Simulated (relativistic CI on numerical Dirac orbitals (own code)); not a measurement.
Calculated levels, Ts4+

Calculated at this level of theory: Dirac-Coulomb-Breit CI, separate exchange-only KLI orbitals for each configuration, model QED (radiative potential, 1s self-energy scaled to tabulated hydrogen-like ionisation energies up to Z = 110 and extrapolated), valence Slater integrals scaled by 0.85, P86 correlation energy added to each configuration (own radial code, finite nucleus).

CI space (outside the closed core [Rn] 5f14): 6d10 7s2 7p, 6d10 7s2 7d, 6d10 7s 7p2, 6d10 7s2 8s, 6d10 7s2 7f, 6d10 7s2 6f, 6d10 7p3, 6d10 7s2 8p, 6d10 7s 7p 7d, 6d10 7s2 9s, 6d10 7s2 8d, 6d9 7s2 7p 6f, 6d9 7s2 7p2, 6d10 7s2 9p, 6d10 7s 7p 7f, 6d10 7s2 5g, 6d10 7s2 10s, 6d10 7s2 9d, 6d10 7s2 8f, 6d10 7s 7p 8s, 6d10 7s 7p 6f, 6d10 7s 7p 8p, 6d10 7s 6f 7d, 6d10 7s 7d2, 6d10 7p2 6f, 6d10 7s 6f2, 6d9 7s2 7p 7d, 6d10 7p 6f2, 6d10 6f2 7d, 6d10 6f2 8s, 6d10 6f2 7f, 6d10 6f3, 6d10 6f2 8p, 6d10 7p 7d2, 6d10 7d3, 6d10 7d2 8s, 6d10 7d2 7f, 6d10 6f 7d2, 6d10 7d2 8p, 6d10 7p 7f2, 6d10 7d 7f2, 6d10 7f2 8s, 6d10 7f3, 6d10 6f 7f2, 6d10 7f2 8p, 6d10 7p 5g2, 6d10 5g2 7d, 6d10 5g2 8s, 6d10 5g2 7f, 6d10 5g2 6f, 6d10 5g2 8p. Double excitations out of closed p, d and f shells are left out; levels of such configurations are missing from the list, as are those of other unlisted configurations, and high levels can miss mixing partners. These lack a partner that the ground configuration has and come out too high: 6d9 7s2 7p 6f, 6d9 7s2 7p2, 6d9 7s2 7p 7d, 6d10 7s2 9s, 6d10 7s2 8d.

The lowest level is 6d10 7s2 7p 2P°_1/2, with 100 % of that term; Hund's rules for 6d10 7s2 7p give 2P° with J = 1/2, in agreement.

```tsv
No.	Configuration	Term	J	E (eV)	%	Next component (%)	Lifetime (s)
1	6d10 7s2 7p	2P°	1/2	0.0000	100		
2	6d10 7s2 7p	2P°	3/2	11.7946	98	1 6d10 7p3 2P°	9.38e-05
3	7s 7p2(3P)	4P	1/2	13.1175	58	27 2S	8.04e-10
4	6d9 7p2(1S)	2D	5/2	19.3946	34	20 4D	6.40e-05
5	7s 7p2(3P)	4P	3/2	22.8925	87	9 2D	8.23e-09
6	7s 7p2(1D)	2D	5/2	24.1370	50	35 4P	1.14e-07
7	6d10 7s2 8s	2S	1/2	24.3363	93	6 6d10 7s 7p2 2P	8.39e-11
8	7s 7p2(1D)	2D	3/2	25.0787	47	24 2P	4.07e-10
9	6d10 7s2 7d	2D	3/2	25.1741	46	21 6d9 7s2 7p2 2D	6.25e-10
10	7s 7p2(3P)	2P	1/2	25.7402	63	24 4P	7.51e-11
11	6d10 7s2 7d	2D	3/2	26.6265	37	15 6d9 7s2 7p2 4F	4.30e-11
12	6d10 7s2 7d	2D	5/2	26.8483	87	7 6d10 7s 7p2 4P	1.52e-10
13	6d10 7s2 6f	2F°	5/2	27.2202	98	1 6d10 7p2 6f 2F°	6.73e-08
14	6d10 7s2 6f	2F°	7/2	27.2469	98	1 6d10 7p2 6f 2F°	8.55e-08
15	6d10 7s2 8p	2P°	1/2	28.6416	99		1.91e-09
16	6d9 7p2(3P)	4D	7/2	30.3933	53	33 4F	3.34e-05
17	6d9 7p2(3P)	2P	3/2	31.0391	44	19 4P	8.69e-10
18	6d9 7p2(3P)	4P	5/2	31.2299	45	34 2F	1.15e-08
19	6d9 7p2(1D)	2G	9/2	31.2679	64	35 4F	3.14e-05
20	6d9 7p2(1D)	2D	5/2	31.4203	60	22 2F	3.80e-08
21	6d9 7p2(1D)	2S	1/2	31.5033	45	41 2P	6.45e-11
22	6d9 7p2(3P)	2D	3/2	31.7113	53	31 2P	4.48e-11
23	6d9 7p2(1D)	2F	7/2	31.9841	67	20 4F	1.17e-05
24	6d10 7s2 8p	2P°	3/2	32.0246	99		4.48e-10
25	6d10 7s 7p 8s	4P°	1/2	35.9625	80	19 2P°	1.51e-10
26	7s 7p2(3P)	4P	5/2	35.9640	49	32 2D	5.42e-10
27	6d9 7p2(3P)	4D	1/2	36.0235	78	12 2P	2.82e-09
28	6d10 7s2 9s	2S	1/2	36.5414	93	2 6d10 7s 7p2 2S	1.80e-10
29	6d9 7p2(3P)	4F	3/2	36.7004	43	24 4D	5.99e-10
30	6d10 7s 7p 7d	4F°	3/2	36.8272	58	19 2D°	6.12e-10
31	6d9 7p2(1D)	2G	7/2	36.9708	56	21 2F	1.92e-07
32	6d9 7p2(3P)	4F	5/2	37.0042	42	22 2F	7.12e-10
33	6d10 7s2 8d	2D	3/2	37.2143	91	5 6d10 7s 7p2 2P	1.20e-10
34	6d10 7s 7p 8s	4P°	3/2	37.2957	59	30 2P°	1.02e-10
35	7s 7p2(3P)	2P	3/2	37.3913	35	18 2D	1.64e-10
36	6d10 7s2 8d	2D	5/2	37.4682	64	16 6d9 7s2 7p2 2F	1.23e-09
37	7s 7p2(1S)	2S	1/2	37.5532	33	22 6d9 7s2 7p2 4P	3.20e-10
38	6d10 7s2 7f	2F°	5/2	37.7100	85	6 6d10 7s 7p 7d 2F°	
39	6d10 7s2 7f	2F°	7/2	37.8351	99		
40	6d10 7s 7p 8s	2P°	1/2	37.8386	83	11 4P°	1.63e-10
41	6d10 7s 7p 7d	4F°	5/2	37.9948	55	23 4D°	1.96e-10
42	6d10 7s 7p 6f	4G	5/2	38.2064	63	12 2F	
43	6d10 7s 7p 7d	2F°	5/2	38.2547	29	29 2D°	1.76e-10
44	6d10 7s2 9p	2P°	1/2	38.4205	71	14 6d10 7s 7p 7d 4D°	1.38e-10
45	6d9 7p2(1D)	2F	5/2	38.5374	28	20 6d10 7s2 8d 2D	1.01e-10
```

Energies count from the lowest computed level; ° marks odd parity; lifetimes are radiative, by E1, M1, E2, M2, E3 decay to levels of this space only; some are left blank where a channel outside the calculation adds to the decay or the decay crosses a small, uncertain gap. Percentages are summed over parent terms; the parents shown are those of the largest component, closed shells are left out there.

The mean weight of the leading LS term, summed over parents, in these 45 levels is 65 %, and that of the leading jj configuration (from the same eigenvectors) 86 %, so jj coupling describes them better and the LS labels are nominal.

At this charge configurations can still be misplaced by up to about 7 % of their energy. Levels and lines within the n = 5 or 6 shells can be off by up to 10 % or somewhat more, and those that change n by about 2 %, since core polarisation is missing.

LS names give the leading component of a level, which can be under half, so a name can repeat, a term be missing and a line seem to break the LS rules.

Time and hardware: the calculation behind this took 8.7 s on one thread of Arm Neoverse V2. The host was shared with other jobs.
